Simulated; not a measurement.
Isolated molecules relaxed with PBE0-D4/def2-TZVP; ΔE leaves out vibrations. CBS: MP2 limit from def2 TZ/QZ plus the TZ coupled-cluster correction, frozen cores. Functionals use def2-TZVPP. B3LYP here is the variant with VWN-RPA as its local correlation; programs differ in this. For Ge outer-core shells are correlated without core-valence functions, which leaves a few kJ/mol of doubt a bond. Scalar relativity is left out up to krypton. Each species was taken in one conformer, which may not be the lowest.

Consider the ligand exchange at a B–N bond: `BN(C)[SiH2]N` + `O[SiH2][GeH3]` → `BO[SiH2][GeH3]` + `CN[SiH2]N`.

`BN(C)[SiH2]N`:

Z-matrix (Å, degrees):
```
C
N 1 1.458
H 1 1.095 2 111.2
H 1 1.095 2 111.2 3 119.9
H 1 1.090 2 109.9 3 -120.0
Si 2 1.761 1 114.0 3 -59.8
B 2 1.392 1 121.6 3 120.1
N 6 1.702 2 116.5 1 -179.9
H 6 1.486 2 106.6 1 -58.7
H 6 1.486 2 106.5 1 58.8
H 7 1.201 2 119.3 1 0.0
H 7 1.198 2 119.7 1 180.0
H 8 1.007 6 120.0 2 71.8
H 8 1.007 6 120.0 2 -71.7
```

`O[SiH2][GeH3]`:

```xyz
9

O    -1.359    1.328   -0.447
Si    0.212    0.814   -0.405
Ge    0.198   -1.339    0.597
H    -1.534    2.191   -0.824
H     0.795    0.746   -1.776
H     1.065    1.749    0.384
H     1.637   -1.882    0.670
H    -0.647   -2.326   -0.225
H    -0.367   -1.281    2.025
```

`BO[SiH2][GeH3]`:

Z-matrix (Å, degrees):
```
Si
O 1 1.664
Ge 1 2.384 2 112.6
H 1 1.485 2 107.1 3 121.7
H 1 1.485 2 107.1 3 -121.7
B 2 1.345 1 132.5 3 0.1
H 3 1.537 1 111.7 2 -61.2
H 3 1.537 1 111.6 2 60.9
H 3 1.540 1 108.0 2 179.8
H 6 1.198 2 118.2 1 180.0
H 6 1.205 2 120.1 1 -0.0
```

`CN[SiH2]N`:

```xyz
12

C     0.401    1.777    0.647
N    -0.377    0.616    0.282
Si    0.256   -0.938   -0.051
N    -0.834   -1.747   -1.093
H    -0.011    2.688    0.201
H     1.420    1.663    0.269
H     0.471    1.934    1.731
H    -1.351    0.679    0.532
H     0.400   -1.883    1.098
H     1.626   -0.653   -0.572
H    -0.944   -2.745   -1.038
H    -1.057   -1.390   -2.007
```

```tsv
level	ΔE (kcal/mol)
PBE-D4	1.9
ωB97M-V	0.7
r2SCAN	0.8
B3LYP	-0.5
HF/def2-TZVPP	-3.5
HF/def2-QZVPP	-3.8
MP2/CBS(def2)	1.1
CCSD/CBS(def2)	-0.1
```

Question: What does CCSD(T)/CBS give? (Best estimate.)

Answer: Computed: +0.7 kcal/mol. The listed levels differ from it by 1.2, 0.0, 0.1, -1.2, -4.2, -4.5, 0.4, -0.8 kcal/mol.

Largest T1 diagnostic among the species: 0.013.

In def2-TZVPP, CCSD(T) changes the Hartree–Fock value by +4.6 kcal/mol (the triples alone add +0.7 kcal/mol) and MP2 changes it by +5.0 kcal/mol.

CCSD(T)/CBS has its own doubt, a few kJ/mol and more with outer-core shells, so smaller differences from it don't rank the levels.

Wall-clock times of runs on species here (9 to 14 atoms): PBE-D4/def2-TZVPP single point (4 runs), 1.8 to 4.6 s each; PBE0-D4/def2-TZVPP single point (4 runs), 2 to 7 s each; wB97M-V/def2-TZVPP single point (4 runs), 7 to 21 s each; MP2/def2-QZVPP single point (4 runs), 16 to 38 s each; PBE0-D4/def2-TZVP vibrational analysis (2 runs), 99 s to 3.3 min each; CCSD(T)/def2-TZVPP single point (4 runs), 74 s to 3.9 min each. They ran on 2 to 4 threads of various AMD EPYC and Arm Neoverse processors (where recorded). Some hosts were shared, so the times are rough. The program was a development build.
